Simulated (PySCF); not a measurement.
## Finite-field polarisability of Br+ (bromine, charge +1)

[Ar] 3d10 4s2 4p4, high-spin 3P determinant. All numbers are calculated (PySCF 2.14, no relativity, point nucleus, in def2-TZVPPD (7s6p5d1f, 57 functions)). Frozen: [Ar] 3d10. Energy changes in a uniform field (μhartree):

| axis | F (au) | HF | MP2 | CCSD | CCSD(T) |
| --- | --- | --- | --- | --- | --- |
| x | 0.0041 | -102.330 | -101.322 | -100.943 | -100.915 |
| x | 0.0082 | -409.371 | -405.344 | -403.831 | -403.718 |
| y | 0.0039 | -97.735 | -97.547 | -97.222 | -97.331 |
| y | 0.0078 | -391.056 | -390.313 | -389.011 | -389.450 |

By symmetry the remaining axis equals x.

Question: Derive α along x at CCSD(T) from the two fields.

Answer: With ΔE = −αF²/2 − γF⁴/24, α = −(16 ΔE(F) − ΔE(2F))/(6F²) = 12.01 bohr³.

Question: And the mean polarisability at each level?

Answer: The components xx, yy, zz at CCSD(T) are 12.01, 12.80, 12.01, the third axis being equal by symmetry to one of the two computed. Means: HF 12.40, MP2 12.31, CCSD 12.27, CCSD(T) 12.27 bohr³.
